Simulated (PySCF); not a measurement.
H₂O₄S, triplet, geometry from GFN2-xTB (a higher spin typed on purpose: for a closed-shell molecule this is an excited state).

PySCF was given this input:
```python
from pyscf import gto, scf, dft

mol = gto.Mole()
mol.atom = '''
    O    -0.13307246    1.81684757    0.23011247
    S    -0.31393379   -0.30843444    0.09477987
    O    -0.75687588   -0.61418215   -1.23743200
    O     0.00619614   -1.38839378    1.00892756
    O     1.30976951    0.46067151   -0.18712793
    H    -0.21362264    2.18930983   -0.65175740
    H     1.82842473    0.54609589    0.61943872
'''
mol.basis = 'sto-3g'
mol.spin = 2
mol.verbose = 4
mol.build()

mf = dft.UKS(mol)
mf.xc = 'b3lyp'
mf.kernel()
```

Question: What does this run give for the number of basis functions, HOMO energy, dipole moment, Mulliken (on the basis functions themselves) charges in atom order?

Answer: 
```
Item                                                                                                                            Value
------------------------------------------------------------------  -----------------------------------------------------------------
number of basis functions                                                                                                          31
HOMO energy                                                                                                                  -2.69 eV
dipole moment                                                                                                                  1.70 D
Mulliken (on the basis functions themselves) charges in atom order  O1 -0.23, S2 0.97, O3 -0.41, O4 -0.40, O5 -0.31, H6 0.18, H7 0.20
```

These values belong to the state on which the SCF converged, which isn't shown to be the lowest.
